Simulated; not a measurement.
Q: The table gives one normalised radial function P(r) = r R(r) (large component) of Fl in [Rn] 5f14 6d10 7s2 7p1 6f1 (r in bohr). Method: Dirac Kohn-Sham, PW91, spin-unpolarised, spherical densities, finite nucleus; open shells are shared between the two j in proportion to 2j + 1; Fermi nuclear charge, rms radius 6.1 fm (estimated from 0.836 A^(1/3) + 0.57 fm); computed with a radial shooting solver on a logarithmic mesh with Libxc functionals.

r	P
0.001114	0.0012
0.001609	0.0023
0.002343	0.0044
0.003386	0.0080
0.004892	0.0143
0.007124	0.0247
0.01029	0.0395
0.01499	0.0574
0.02166	0.0694
0.0313	0.0591
0.04558	0.0078
0.06586	-0.0672
0.09592	-0.0866
0.1386	0.0215
0.2002	0.1270
0.2916	-0.0038
0.4214	-0.1776
0.6088	0.0049
0.8867	0.2736
1.281	0.1008
1.866	-0.3542
2.696	-0.6053
3.895	-0.5077
5.673	-0.2468
8.197	-0.0634
11.84	-0.0073
17.25	-0.0003
24.92	0.0000
36.3	0.0000
52.45	0.0000

Which n and l does it have? It may be an empty orbital.

A: n = 7, l = 1: the number of nodes gives n - l - 1 = 5, the rise at small r points to l (this Dirac orbital starts outside the nucleus as r^gamma with gamma = sqrt((l + 1)^2 - (Z/c)^2) = 1.82; the j = 3/2 orbital of l + 1 starts with the same power, but with a smaller coefficient, and then steepens), and the extent must fit the shell. The curve is that of 7p3/2; the two j differ most near the nucleus, where j = l - 1/2 has the larger amplitude, and in heavy atoms j = l - 1/2 is also the more compact. 7p3/2: eigenvalue -6.578 eV, 5 radial nodes at r = 0.0474, 0.131, 0.290, 0.606, 1.40 bohr, <r> = 3.46 bohr, 90 % of the charge inside 5.15 bohr.

Cost: the calculation behind this needed 0.43 s on one thread of Arm Neoverse N1. The host was shared with other jobs.
